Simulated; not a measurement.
Q: The mean radii <r> (bohr) of the occupied orbitals of an atom or ion are listed with their occupations. Method: Dirac Kohn-Sham, PBE, spin-unpolarised, spherical densities, point nucleus; computed with a radial shooting solver on a logarithmic mesh with Libxc functionals.

orbital     occ.      <r>
1s1/2          2  0.01364
2s1/2          2  0.05649
2p1/2          2  0.04576
2p3/2          4  0.05599
3s1/2          2   0.1471
3p1/2          2   0.1382
3p3/2          4   0.1566
3d3/2          4   0.1351
3d5/2          6   0.1405
4s1/2          2   0.3199
4p1/2          2   0.3183
4p3/2          4   0.3548
4d3/2          4   0.3517
4d5/2          6   0.3626
4f5/2          6   0.3521
4f7/2          8   0.3575
5s1/2          2   0.6679
5p1/2          2   0.6953
5p3/2          4   0.7747
5d3/2          4   0.8701
5d5/2          6   0.8987
6s1/2          2    1.487
6p1/2          2    1.674
6p3/2          4    1.928
7s1/2          2    4.230
5f5/2    1.71429    1.619
5f7/2    2.28571    1.740

Name the element and its charge. Open shells, if any, are shared by 2j + 1.

A: Z = 92, uranium, charge 0: U in [Rn] 5f4 7s2. The 1s radius gives Z: for a bare nucleus <r> = (2 gamma + 1)/(2Z) with gamma = sqrt(1 - (Z/c)^2), 0.01349 bohr for Z = 92, and screening makes it slightly larger (0.01364 here). The occupations add up to 92, and the charge is Z minus that.

The calculation behind this needed 0.23 s on one thread (processor not recorded).
